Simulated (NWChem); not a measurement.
```
                         SMILES  formula  geometry optimised at
-  ----------------------------  -------  ---------------------
A                     Fc1ccccc1    C6H5F          PBE0/def2-SVP
B                       O=S(F)F     SOF2          PBE0/def2-SVP
C  [W]([F])([F])([F])(=[O])[OH]   WHO2F3          PBE0/def2-SVP
D                        FB(I)I     BI2F          PBE0/def2-SVP
```

Rank by dipole moment, lowest first, as NWChem gives it at BLYP/def2-SVP; def2 core potentials past Kr. Flexible species stand in one conformer each, which need not be the lowest.

D (0.30 D), A (1.12 D), B (1.66 D), C (3.34 D)
